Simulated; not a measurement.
Reactions of CH$_{5}$FS$_{2}$Si, SMILES `FC([SiH3])SS`.

Computed with an electronic-structure code on PBE0-D4/def2-TZVP structures; ΔE is electronic, products minus reactants. CCSD(T)/CBS adds triple-zeta CCSD(T) − MP2 to the extrapolated MP2 energy (def2 sets, frozen cores). This one scheme is used for every species. Functionals use def2-TZVPP. For Br, Ga outer-core shells are correlated without core-valence functions, which leaves a few kJ/mol of doubt a bond. Scalar relativity is left out up to krypton. Each species was taken in one conformer, which may not be the lowest. Close contacts that the SMILES don't draw, and that count in the energies: Ga···F 2.17 Å in `FC([SiH3])[O][GaH][Br]`.

| reaction | CCSD(T)/CBS(def2) (kJ/mol) |
| --- | --- |
| `FC([SiH3])SS` + `COB(N)O` → `COB(N)O[SiH3]` + `FCSS` | -106 |
| `FC([SiH3])SS` + `[OH][GaH][Br]` → `FC([SiH3])[O][GaH][Br]` + `SS` | 31 |
| `FC([SiH3])SS` + `CS[Si]O` → `CS[Si]O[SiH3]` + `FCSS` | -109 |
| `FC([SiH3])SS` + `[OH][Ga]([Br])[Br]` → `[SiH3][O][Ga]([Br])[Br]` + `FCSS` | ? |
| `FC([SiH3])SS` + `OB(O)O[SiH3]` → `OB(O[SiH3])O[SiH3]` + `FCSS` | -93 |
| `FC([SiH3])SS` + `O=CO` → `O=COC(F)[SiH3]` + `SS` | ? |
| `FC([SiH3])SS` + `N[SiH](Cl)Cl` → `[SiH3]N[SiH](Cl)Cl` + `FCSS` | -71 |
| `FC([SiH3])SS` + `OCCO` → `OCCO[SiH3]` + `FCSS` | -106 |

(1) Fill in the missing values. (Estimate.)

Largest T1 diagnostic: 0.016, for `O=CO`.

## Answers

(1) The calculation gave: `FC([SiH3])SS` + `[OH][Ga]([Br])[Br]` → `[SiH3][O][Ga]([Br])[Br]` + `FCSS`: -115.6 kJ/mol; `FC([SiH3])SS` + `O=CO` → `O=COC(F)[SiH3]` + `SS`: +39.5 kJ/mol.

Wall times of runs on species here (4 to 14 atoms): PBE0-D4/def2-TZVPP single point (19 runs), 0.65 to 12 s each on 2 to 4 threads, plus one NVIDIA H100 GPU for 3 of the runs; PBE0-D4/def2-TZVP vibrational analysis (12 runs), 11 s to 2.9 min each on 2 to 4 threads, plus one NVIDIA H100 GPU for 2 of the runs. They ran on various AMD EPYC, Arm Neoverse and Intel Xeon processors (where recorded). Some hosts and some GPUs were shared with other jobs. The program was a development build.
